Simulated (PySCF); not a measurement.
Match the calculated data to a structure.

All candidates are C6H8O.

- Triplet: lowest triplet excitation (Tamm–Dancoff): 3.00 eV [TDA B3LYP/def2-SVPD]
- Rotational structure: rotational constants A, B, C: 4.917, 2.267, 2.078 GHz [PBE0-D3(BJ)/def2-SVP]
- Polarisability: 72.8 au [B3LYP/def2-SVPD]
- 13C NMR: chemical shifts (computed TMS as zero) by class: 153.2 (2 C), 148.9 (2 C), 65.1 (1 C), 63.7 (1 C) ppm [GIAO CAM-B3LYP/pcSseg-2]
- Dipole: 1.67 D [B3LYP/def2-SVPD]
- Valence photoelectron: vertical ionisation energy: 8.58 eV [ΔSCF B3LYP/def2-SVPD]
- NMR, other nuclei: isotropic shieldings of nuclei other than C and H, by class: 317 (1 O) ppm [GIAO CAM-B3LYP/pcSseg-2]
- Couplings: largest of the computed one-bond spin–spin couplings (means over like bonds): 13C–1H +179.4 (×2), 13C–1H +173.4 (×2), 13C–1H +149.4 (×2), 13C–1H +130.1, 17O–1H -72.6, 13C–13C +70.9 (×2), 13C–13C +54.0, 13C–13C +41.8 (×2) Hz [B3LYP/pcJ-1, spin–dipole term left out]
- UV, first state: lowest singlet excitation: 4.78 eV (259 nm, f = 0.054) [TDDFT B3LYP/def2-SVPD]

The electronic properties come from PySCF, for the isolated species, density fitting. Levels stand in brackets. The structure is a single PBE0-D3(BJ)/def2-SVP conformer in the gas phase; no vibrational or solvent corrections. Each NMR value is the plain mean over a class of atoms that symmetry, rotation or inversion makes alike.

**Question.** Which candidate is it?
A. `C/C=C1C=C\1OC`
B. `C#CC[C@@H]1CCO1`
C. `O[C@@H]1[C@H]2C=CC[C@@H]12`
D. `OCC1C=CC=C1`

**Answer.** D. It is `OCC1C=CC=C1`. Numbering: `[OH:1][CH2:2][CH:3]1[CH:4]=[CH:5][CH:6]=[CH:7]1`. Its formula, C6H8O, gives 3 degrees of unsaturation: 1 ring and 2 π bonds in the structure found. 6 carbons fall into 4 classes; from least to most shielded: alkene CH carbon [C4/C7] (153.2 ppm, 2 C, up to 8.2 ppm apart in this geometry), alkene CH carbon [C5/C6] (148.9 ppm, 2 C, up to 5.4 ppm apart in this geometry), carbinol carbon (C–OH) [C2] (65.1 ppm), allylic carbon [C3] (63.7 ppm). The other shieldings belong to: 317 ppm, alcohol oxygen [O1]. The couplings run between: +179.4 Hz, alkene CH carbon [C4] and its hydrogen (with 1 like pair); +173.4 Hz, alkene CH carbon [C5] and its hydrogen (with 1 like pair); +149.4 Hz, carbinol carbon (C–OH) [C2] and its hydrogen (with 1 like pair); +130.1 Hz, allylic carbon [C3] and its hydrogen; -72.6 Hz, alcohol oxygen [O1] and its hydrogen; +70.9 Hz, alkene CH carbon [C4] and alkene CH carbon [C5] (with 1 like pair); +54.0 Hz, alkene CH carbon [C5] and alkene CH carbon [C6]; +41.8 Hz, allylic carbon [C3] and alkene CH carbon [C4] (with 1 like pair). S1 is mainly HOMO→LUMO (weight 0.97); the largest Löwdin shares of the orbital it empties are 0.26 on an alkene CH carbon, 0.25 on an alkene CH carbon, 0.18 on an alkene CH carbon and 0.15 on an alkene CH carbon, of the orbital it fills 0.19 on each of 2 atoms of one kind (alkene CH carbon), 0.18 on an alkene CH carbon and 0.15 on an alkene CH carbon. By its constants the optimised geometry is an asymmetric top.

The others, at the same levels:
- `C#CC[C@@H]1CCO1` fails: it has 6 carbon classes against 4; its computed 13C shifts are 87.0 (1 C), 85.2 (1 C), 76.8 (1 C), 71.1 (1 C), 31.1 (1 C), 28.7 (1 C) ppm, lowest singlet excitation is 6.48 eV (191 nm, f = 0.003) (against 4.78 eV) and vertical ionisation energy is 9.22 eV (against 8.58 eV).
- `O[C@@H]1[C@H]2C=CC[C@@H]12` fails: it has 6 carbon classes against 4; its computed 13C shifts are 147.3 (1 C), 144.2 (1 C), 65.8 (1 C), 39.7 (1 C), 36.8 (1 C), 28.2 (1 C) ppm, lowest singlet excitation is 5.63 eV (220 nm, f = 0.074) (against 4.78 eV) and vertical ionisation energy is 8.38 eV (against 8.58 eV).
- `C/C=C1C=C\1OC` fails: it has 6 carbon classes against 4; its computed 13C shifts are 161.5 (1 C), 128.9 (1 C), 96.9 (1 C), 71.1 (1 C), 62.3 (1 C), 16.2 (1 C) ppm, lowest singlet excitation is 4.42 eV (281 nm, f = 0.035) (against 4.78 eV) and vertical ionisation energy is 7.29 eV (against 8.58 eV).

Each candidate is one conformer, not necessarily the lowest. Dipoles, sizes and rotational constants follow the conformer. The torsions of the flexible species, by atom-mapped SMILES:
- `[OH:1][CH2:2][CH:3]1[CH:4]=[CH:5][CH:6]=[CH:7]1`: O1–C2–C3–C4 55°, H–O1–C2–C3 42°
- `[CH:1]#[C:2][CH2:3][C@@H:4]1[CH2:5][CH2:6][O:7]1`: C2–C3–C4–C5 -72°
- `[CH3:1]/[CH:2]=[C:3]1[CH:4]=[C:5]\1[O:6][CH3:7]`: C4–C5–O6–C7 -179°

The conformers of `O[C@@H]1[C@H]2C=CC[C@@H]12` aren't listed.

Wall-clock times with 15 atoms in the input: PBE0-D3(BJ)/def2-SVP geometry optimisation, 36 s; B3LYP/pcJ-1 indirect spin-spin coupling, 46 s; TDDFT B3LYP/def2-SVPD (4 runs), 43 s to 2.6 min each; CAM-B3LYP/pcSseg-2 NMR shielding (4 runs), 74 s to 1.7 min each. They ran on one thread (processor not recorded). Each time covers all that its run computed.
